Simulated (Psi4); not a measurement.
Input for Psi4:
```
memory 2 GB

molecule {
0 1
  N     1.87252591   -0.49085442   -0.18091487
  Si    0.22326750   -0.06064048   -0.01160200
  Cl   -0.81432814   -1.27879375   -1.22797358
  Cl    0.07479977    1.86716518   -0.56076920
  Cl   -0.49600182   -0.25747016    1.87498709
  H     2.16379352   -1.45390976   -0.18487486
  H     2.60679347    0.11353587    0.14755370
}

set basis def2-svp
set freeze_core true

energy('fno-ccsd(t)')
print_variables()
```

Problem. What nuclear repulsion energy does FNO-CCSD(T)/def2-SVP (Psi4) give?

Solution. 448.0207 Eh

Problem. What coupled-cluster correlation energy (without the perturbative part) does FNO-CCSD(T)/def2-SVP give?

Solution. -0.7016 Eh

Problem. What number of basis functions does FNO-CCSD(T)/def2-SVP give?

Solution. 96

Problem. Predict the total energy from FNO-CCSD(T)/def2-SVP.

Solution. -1723.388540 Ha

Problem. Roughly what does it cost on one core?

Solution. roughly 40 core-seconds.
